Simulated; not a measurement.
Values are calculated unless marked as measured or tabulated.
All-electron atom: At LXXVII in [He] 2s2 2p5.

Level of theory: Dirac Kohn-Sham, LB94 model potential, spin-unpolarised, spherical densities, finite nucleus; open shells fill j = l - 1/2 first; Fermi nuclear charge, rms radius 5.5391 fm (a radial shooting solver on a logarithmic mesh with Libxc functionals).

Energy parts (eV):
part                  energy
kinetic            486804.96
electron-nucleus  -895447.85
Hartree             22307.29
(The LB94 potential has no energy functional, so no total or exchange-correlation energy is given.)

Orbitals (lengths in bohr, moments of r in powers of bohr; r(90%) holds 90 % of the orbital's charge):
1s1/2: occ. 2; eigenvalue (eV) -103982.9; <r> 0.01525; <r^2> 0.0003236; r(90%) 0.0280; small-component weight 1.06e-01
2s1/2: occ. 2; eigenvalue (eV) -24817.91; <r> 0.06241; <r^2> 0.004666; r(90%) 0.0979; small-component weight 2.55e-02
2p1/2: occ. 2; eigenvalue (eV) -24322.41; <r> 0.05081; <r^2> 0.003235; r(90%) 0.0850; small-component weight 2.55e-02
2p3/2: occ. 3; eigenvalue (eV) -21588.20; <r> 0.05971; <r^2> 0.004322; r(90%) 0.0966; small-component weight 2.24e-02

The highest occupied level is 2p3/2 at -21588 eV. The density falls to 0.001 e/bohr^3 at r = 0.27 bohr. The electron density at the nucleus is 3.374e+06 e/bohr^3.

The calculation behind this took 0.07 s of wall time on one thread (processor not recorded).
